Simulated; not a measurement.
Start from `C#C[BH][ZnH]` and change one atom or group to get `C#CB[SiH2]C`.

PBE0-D4/def2-TZVP geometries, multiplicity 1. Each molecule was computed in one conformer, which needn't be the lowest.

Scalar relativity is left out up to krypton.

| property | `C#C[BH][ZnH]` |
| --- | --- |
| HOMO energy (PBE/def2-TZVPP) / eV | -5.75 |
| size of the dipole moment (PBE/def2-TZVPP) / D | 1.15 |
| HOMO–LUMO gap (ωB97M-V/def2-TZVPP) / eV | 8.08 |
| HOMO energy (ωB97M-V/def2-TZVPP) / eV | -8.85 |
| HOMO–LUMO gap (PBE/def2-TZVPP) / eV | 2.12 |
| LUMO energy (PBE0/def2-TZVPP) / eV | -2.71 |

Give the same properties after the change, and the shifts. (Estimate.)

The calculation gave: 
```json
{"property": "HOMO energy (PBE/def2-TZVPP) / eV", "`C#CB[SiH2]C`": "-6.33", "shift": "-0.58"}
{"property": "size of the dipole moment (PBE/def2-TZVPP) / D", "`C#CB[SiH2]C`": "1.60", "shift": "0.45"}
{"property": "HOMO–LUMO gap (ωB97M-V/def2-TZVPP) / eV", "`C#CB[SiH2]C`": "8.98", "shift": "0.90"}
{"property": "HOMO energy (ωB97M-V/def2-TZVPP) / eV", "`C#CB[SiH2]C`": "-9.61", "shift": "-0.76"}
{"property": "HOMO–LUMO gap (PBE/def2-TZVPP) / eV", "`C#CB[SiH2]C`": "2.79", "shift": "0.67"}
{"property": "LUMO energy (PBE0/def2-TZVPP) / eV", "`C#CB[SiH2]C`": "-2.62", "shift": "0.09"}
```

With PBE0 the HOMO falls by 0.70 eV and the LUMO rises by 0.09 eV, so the gap widens by about 0.79 eV. PBE moves the HOMO by -0.58 eV and ωB97M-V by -0.76 eV. Dipoles are sizes alone; their direction can turn.

Wall-clock times of runs on species here (7 to 12 atoms): PBE0-D4/def2-TZVPP single point (2 runs), 2.3 to 3.2 s each on 2 to 4 threads; B97M-V/def2-TZVPP single point, 9.5 s on 2 threads; PBE0-D4/def2-TZVP relaxation (2 runs), 38 to 42 s each on 2 to 4 threads; PBE0-D4/def2-TZVP vibrational analysis, 1.8 min on 2 threads. They ran on AMD EPYC 7B13 or Arm Neoverse V2. The hosts were shared, and the program was a development build.
